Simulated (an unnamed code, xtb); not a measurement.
**Two structures of CH5GeN**

Structure a: `C=[N][GeH3]`, a singlet. Structure b: a singlet given by its coordinates. Both are isolated molecules in the gas phase, relaxed with B3LYP-D4/def2-TZVP.

a (Å):

```xyz
8

C    -0.7294   -0.9250    2.4769
Ge    0.1892   -1.5287   -0.0256
N    -1.0575   -0.9791    1.2619
H    -1.4635   -0.6031    3.2237
H     0.2643   -1.1806    2.8769
H     0.3432   -0.3775   -1.0303
H    -0.3918   -2.7684   -0.7211
H     1.5453   -1.8593    0.6429
```

b (Å):

```xyz
8

C    -0.8089   -1.0146    1.4958
Ge    1.0486   -1.3073    2.2779
N    -0.0709   -1.8871    0.5405
H    -1.1184   -0.0776    1.0485
H    -1.6417   -1.5414    1.9496
H    -0.4360   -2.8204    0.4202
H     0.1504   -1.4638   -0.3481
H     1.6400   -0.0973    1.4027
```

Close contacts (Å): C1–Ge2 2.04, C1–N3 1.49, Ge2–N3 2.15, C1–H4 1.08, C1–H5 1.08, Ge2–H8 1.61, N3–H6 1.01, N3–H7 1.01.

Runs give these differences E(b) − E(a): GFN2-xTB −32.2 kJ/mol; HF/STO-3G +104.5 kJ/mol (at GFN2-xTB geometries); r2SCAN-D4/def2-SVP −7.1 kJ/mol (at GFN2-xTB geometries).

Q: Estimate which is lower in electronic energy at CCSD(T)/def2-TZVP, and by roughly how much.

A: The CCSD(T)/def2-TZVP calculation puts structure a lower, by 25.0 kJ/mol.

How the difference moves with the method:

| level | geometry | E(b) − E(a) (kJ/mol) | departure from the last row (kJ/mol) | job, with rough time for the two |
| --- | --- | --- | --- | --- |
| GFN2-xTB | GFN2-xTB | −32.2 | −57.2 | optimisation |
| HF/STO-3G | GFN2-xTB | +104.5 | +79.5 | single point, 1.5 s |
| r2SCAN-D4/def2-SVP | GFN2-xTB | −7.1 | −32.2 | single point, 5.8 s |
| B3LYP-D4/def2-TZVP | B3LYP-D4/def2-TZVP | +9.1 | −15.9 | optimisation, 1.8 min |
| HF/def2-TZVP | B3LYP-D4/def2-TZVP | +49.1 | +24.0 | part of the CCSD(T) run |
| MP2/def2-TZVP | B3LYP-D4/def2-TZVP | +21.4 | −3.7 | part of the CCSD(T) run |
| CCSD(T)/def2-TZVP | B3LYP-D4/def2-TZVP | +25.0 |  | single point, 70 s |

GFN2-xTB, r2SCAN-D4/def2-SVP put the two in the other order. The largest departure from CCSD(T)/def2-TZVP is that of HF/STO-3G, 79.5 kJ/mol.

With harmonic frequencies from B3LYP-D4/def2-TZVP (ideal gas, rigid rotor, one conformer each, 200 K, 1 atm): on the last row, ΔE + ΔZPE = +46.0, ΔH = +45.2, ΔG = +46.6 kJ/mol.

The correlated steps freeze 11 core orbitals; the filled d shell of Ge is correlated, in a basis made for valence electrons. Mirror images aren't counted in ΔG. Run with the unnamed code, xtb 6.7.1; the last row on 2 threads of Intel(R) Xeon(R) Processor @ 2.50GHz (Skylake/Cascade Lake) on a shared host.
